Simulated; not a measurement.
Consider the ligand exchange at a B–C bond: `BCOC(F)F` + `CCN` → `BNCC` + `COC(F)F`.

Computed with an electronic-structure code on PBE0-D4/def2-TZVP structures; ΔE is electronic, products minus reactants. CCSD(T)/CBS is the MP2 limit (def2-TZVPP, def2-QZVPP) plus CCSD(T) − MP2 in def2-TZVPP, frozen cores. Functionals use def2-TZVPP. Each species was taken in one conformer, which may not be the lowest.

```json
{"level": "BLYP-D4", "ΔE (kJ/mol)": "-163.6"}
{"level": "r2SCAN-D4", "ΔE (kJ/mol)": "-160.6"}
{"level": "ωB97M-V", "ΔE (kJ/mol)": "-159.3"}
{"level": "r2SCAN", "ΔE (kJ/mol)": "-160.6"}
{"level": "HF/def2-SVP", "ΔE (kJ/mol)": "-164.7"}
{"level": "CCSD/def2-SVP", "ΔE (kJ/mol)": "-176.8"}
{"level": "MP2/def2-TZVPP", "ΔE (kJ/mol)": "-165.8"}
{"level": "SCS-MP2/def2-TZVPP", "ΔE (kJ/mol)": "-164.5"}
```

Question: What does CCSD(T)/CBS give? (Estimate.)

Answer: The calculation gave: -160.9 kJ/mol. The listed levels differ from it by -2.7, 0.3, 1.6, 0.3, -3.8, -15.9, -4.9, -3.6 kJ/mol.

Largest T1 diagnostic among the species: 0.012.

At CCSD(T), def2-SVP lies −18.4 kJ/mol from the extrapolated value and def2-TZVPP −2.0 kJ/mol. In def2-TZVPP, CCSD(T) changes the Hartree–Fock value by −5.9 kJ/mol (the triples alone add −1.8 kJ/mol) and MP2 changes it by −8.8 kJ/mol.

CCSD(T)/CBS has its own doubt, a few kJ/mol and more with outer-core shells, so smaller differences from it don't rank the levels.

Wall-clock times of runs on species here (9 to 12 atoms): BLYP-D4/def2-TZVPP single point (4 runs), 0.95 to 2.8 s each on 2 to 4 threads; PBE0-D4/def2-TZVP vibrational analysis (4 runs), 47 s to 2.9 min each on 2 to 4 threads, plus one NVIDIA H100 GPU for one of the runs. They ran on AMD EPYC 7R13 or Arm Neoverse V2 (where recorded). Some hosts and some GPUs were shared, and the program was a development build.
